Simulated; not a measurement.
All-electron atom: Mc in [Rn] 5f14 6d10 7s2 7p3 (a chosen configuration; the ground configuration is not known). Calculated with a radial shooting solver on a logarithmic mesh with Libxc functionals: scalar-relativistic Kohn-Sham, LDA (Slater exchange, Perdew-Wang correlation), spin-polarised, spherical densities, finite nucleus; open shells are filled with parallel spins first (spin-orbit coupling, left out, can overturn this in heavy ions); Fermi nuclear charge, rms radius 6.1 fm (estimated from 0.836 A^(1/3) + 0.57 fm).

Normalised radial functions P(r) = r R(r), r in bohr:

r         6d down    7s up    7p up
0.00218    0.0003   0.0824   0.0066
0.003552   0.0010   0.0801   0.0132
0.00574    0.0032   0.0566   0.0251
0.009352   0.0107   0.0013   0.0444
0.01511    0.0322  -0.0751   0.0663
0.02462    0.0875  -0.1147   0.0702
0.03979    0.1864  -0.0213   0.0177
0.0643     0.2561   0.1466  -0.0795
0.1047     0.0698   0.0365  -0.0581
0.1693    -0.3114  -0.2158   0.1187
0.2758    -0.0695   0.1603  -0.0060
0.4457     0.4988   0.1108  -0.1695
0.726     -0.1883  -0.4323   0.2193
1.173     -0.9515   0.3208   0.1113
1.896     -0.6391   0.8249  -0.4718
3.089     -0.1596   0.3937  -0.6005
4.992     -0.0145   0.0587  -0.2969
8.132     -0.0003   0.0017  -0.0542

6d down: eigenvalue -21.537 eV, 3 radial nodes at r = 0.114, 0.289, 0.669 bohr, <r> = 1.46 bohr, 90 % of the charge inside 2.16 bohr. 7s up: eigenvalue -18.963 eV, 6 radial nodes at r = 0.00943, 0.0422, 0.111, 0.238, 0.480, 1.01 bohr, <r> = 2.07 bohr, 90 % of the charge inside 2.98 bohr. 7p up: eigenvalue -4.912 eV, 5 radial nodes at r = 0.0436, 0.123, 0.273, 0.569, 1.29 bohr, <r> = 3.23 bohr, 90 % of the charge inside 4.83 bohr.

Run time: the run behind this needed 0.49 s (wall time) on one thread (processor not recorded).
